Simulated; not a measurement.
PBE against PBE0 for [SbI2]+. Each level is taken at its own relaxed geometries (where no basis is named, def2-TZVP with def2 ECPs; DFT functionals carry a dispersion term only where D3 is named).

The structure compared is the lowest at PBE0 among those that both levels reach and that pass the checks made (modes over 15 cm⁻¹, clear bonding, no singlet with degenerate open orbitals and, where defined, T1 under 0.022 for singlets or 0.03 for open shells and <S²> within 0.1 of the pure value). Its geometry at PBE:

```xyz
3

Sb     0.9198     0.4803     0.3087
I     -0.8133     1.3102    -1.5141
I     -0.1065    -1.7906     1.2053
```
Charge +1, spin multiplicity 1.

```
quantity                                                PBE  r2SCAN  B3LYP (VWN5)        PBE0
----------------------------------------------------  -----  ------  ------------  ----------
mean I–Sb bond of the singlet (Å)                     2.648   2.627         2.646  (withheld)
highest mode of the singlet (cm⁻¹)                      223     232           226  (withheld)
harmonic zero-point energy of the singlet (kcal/mol)   0.72    0.75          0.73  (withheld)
```

**Question.** Estimate the withheld PBE0 values from the levels shown.

**Answer.** 
- mean I–Sb bond of the singlet (Å), PBE0: 2.614
- highest mode of the singlet (cm⁻¹), PBE0: 238
- harmonic zero-point energy of the singlet (kcal/mol), PBE0: 0.77

PBE − PBE0: mean I–Sb bond of the singlet (Å) +0.034; highest mode of the singlet (cm⁻¹) -15; harmonic zero-point energy of the singlet (kcal/mol) -0.05.

Singlets are unrestricted at PBE, r2SCAN, B3LYP (VWN5), PBE0. Only some starts were tried; other isomers or loose complexes may lie lower. Multiplicity 3 is left out (borderline bonding at PBE0). Modes are matched by rank, not by symmetry. 

PBE0 is itself an approximate functional, so these are differences between two approximations. Differences are taken before rounding.
Spin–orbit coupling is left out, which matters for heavy atoms.
Bonds are judged by distance (1.2 times the sum of covalent radii, 1.32 for bridging hydrogen, 1.5 where pieces are held stiffly; atoms across a flat four-ring of two O, N, S or halogen bridges, and doubly bridged s-block atoms, are not joined).
